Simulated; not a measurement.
Isolated molecules relaxed with PBE0-D4/def2-TZVP; ΔE leaves out vibrations. CCSD(T)/CBS adds triple-zeta CCSD(T) − MP2 to the extrapolated MP2 energy (def2 sets, frozen cores). def2 core potentials past Kr. For Sb, Te outer-core shells are correlated without core-valence functions, which leaves a few kJ/mol of doubt a bond. One conformer a species, not always the lowest.

Consider the cleavage of the B–Sb bond: `[BH2][SbH][TeH]` + `CN[SiH2]N` → `BN[SiH2]NC` + `[SbH2][TeH]`.

```tsv
species	CCSD(T)/CBS(def2) energy (Eh)
`[BH2][SbH][TeH]`	-534.92494
`CN[SiH2]N`	-441.39942
`BN[SiH2]NC`	-466.82480
`[SbH2][TeH]`	-509.54647
```

(1) Work out ΔE.

Largest T1 diagnostic among the species: 0.013.

## Answers

(1) ΔE = (-466.82480) + (-509.54647) − (-534.92494) − (-441.39942) = -0.04691 Eh = -123.2 kJ/mol.

In def2-TZVPP, CCSD(T) changes the Hartree–Fock value by +3.8 kJ/mol (the triples alone add +0.1 kJ/mol) and MP2 changes it by +7.6 kJ/mol.

Wall-clock times of runs on species here: CCSD(T)/def2-TZVPP single point (4 runs), 30 s to 4.5 min each. They ran on 2 to 4 threads of AMD EPYC 7B13 or Arm Neoverse V2. Shared hosts; development build.
